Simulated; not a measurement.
All-electron atom: Ra16+ in [Xe] 4f14 5d4.

Calculated with a radial shooting solver on a logarithmic mesh with Libxc functionals: scalar-relativistic Kohn-Sham, PBEsol, spin-polarised, spherical densities, finite nucleus; open shells are filled with parallel spins first (spin-orbit coupling, left out, can overturn this in heavy ions); Fermi nuclear charge, rms radius 5.7211 fm.

Energy parts (hartree):
part                       energy
total                 -24873.6580
kinetic                28734.0251
electron-nucleus      -61727.3568
Hartree                 8538.1570
exchange-correlation    -418.4833

Orbitals (lengths in bohr, moments of r in powers of bohr; <r^-3> diverges for s and p1/2; r(max) is where P^2 peaks):
orbital  occ.  eigenvalue (hartree)    r(max)      <r>  <r^-3>       <r^4>
1s up       1             -3836.643  0.008788  0.01457       -   2.477e-07
1s down     1             -3836.643  0.008788  0.01457       -   2.477e-07
2s up       1             -714.5947   0.05168  0.06122       -  0.00003463
2s down     1             -714.5631   0.05167  0.06122       -  0.00003463
2p up       3             -604.3504   0.04364  0.05640   39400  0.00003024
2p down     3             -604.3235   0.04364  0.05640   39400  0.00003024
3s up       1             -185.7398    0.1459   0.1579       -    0.001227
3s down     1             -185.7249    0.1459   0.1579       -    0.001226
3p up       3             -154.7473    0.1476   0.1611    9397    0.001418
3p down     3             -154.7313    0.1476   0.1611    9397    0.001418
3d up       5             -125.9357    0.1204   0.1462    1086    0.001090
3d down     5             -125.9113    0.1204   0.1462    1086    0.001090
4s up       1             -53.92473    0.3257   0.3434       -     0.02534
4s down     1             -53.89486    0.3257   0.3434       -     0.02533
4p up       3             -43.75335    0.3459   0.3679    2421     0.03446
4p down     3             -43.72437    0.3460   0.3678    2420     0.03439
4d up       5             -32.87547    0.3495   0.3826   252.9     0.04380
4d down     5             -32.84106    0.3496   0.3824   253.0     0.04359
4f up       7             -21.11714    0.3064   0.3835   55.28     0.05358
4f down     7             -21.07803    0.3064   0.3827   55.42     0.05283
5s up       1             -19.52767    0.6801   0.7105       -      0.4361
5s down     1             -19.36198    0.6778   0.7080       -      0.4311
5p up       3             -16.29600    0.7476   0.7836   598.4      0.6521
5p down     3             -16.10537    0.7450   0.7815   605.7      0.6482
5d up       4             -12.61717    0.8329   0.8823   56.32       1.080
5d down     0             -12.41388    0.8303   0.8822   56.67       1.087

The highest occupied level is 5d up at -343.33 eV. For comparison, the ionisation energy in NIST's Atomic Spectra Database is 356 eV (theoretical). In exact Kohn-Sham theory the highest level is minus the ionisation energy, but local and semilocal functionals leave it too shallow, through self-interaction and a potential that decays too fast; potentials with the right tail come closer. The density falls to 0.001 e/bohr^3 at r = 1.95 bohr. The electron density at the nucleus is 4.841e+06 e/bohr^3 (large components only). The spin density at the nucleus is -68.72 e/bohr^3 (1s -1.87, 2s -12.71, 3s 0.06, 4s 10.51, 5s -64.71). Spin moment in Bohr magnetons: 4.

Timing: the run behind this took 0.28 s (wall time) on one thread (processor not recorded).
